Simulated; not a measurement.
Species: Hf@Si16, charge 0, multiplicity 1, gas phase. Level: PBE-D3(BJ)/def2-SVPD // PBE-D3(BJ)/def2-SVP. The multiplicity was assumed; other spin states weren't computed. def2 core potentials replace the inner electrons of Hf. 1 Ha = 27.2114 eV.

| state (all at the geometry of the parent) | total energy (Ha) |
|---|---|
| parent, N electrons | -4676.51752 |
| N − 1 electrons | -4676.23742 |
| N + 1 electrons | -4676.59054 |

The Kohn–Sham HOMO–LUMO gap of the parent is 2.32 eV, and the atom farthest from the centroid lies 2.9 Å from it.

Question: Work out the vertical ionisation energy, the vertical electron affinity and the fundamental gap. Read what the fundamental gap exceeds the Kohn–Sham gap by as a charging energy e²/C, and give C and the radius of a conducting sphere of that capacitance.

Answer: IE = E(N − 1) − E(N) = 0.28010 Ha = 7.62 eV. EA = E(N) − E(N + 1) = 0.07302 Ha = 1.99 eV. Both are measured against an electron at rest far away. Fundamental gap IE − EA = 5.63 eV. Charging energy U = 5.63 − 2.32 = 3.31 eV. C = e²/U = 0.1602 aF·eV / 3.31 eV = 0.048 aF. A sphere has C = 4πε₀R, so R = 14.40 eV·Å / U = 4.4 Å, against 2.9 Å to the farthest nucleus. The reading is a model: it holds as far as a semilocal functional adds the electron as a classical charge, and a dielectric around the species lowers U.
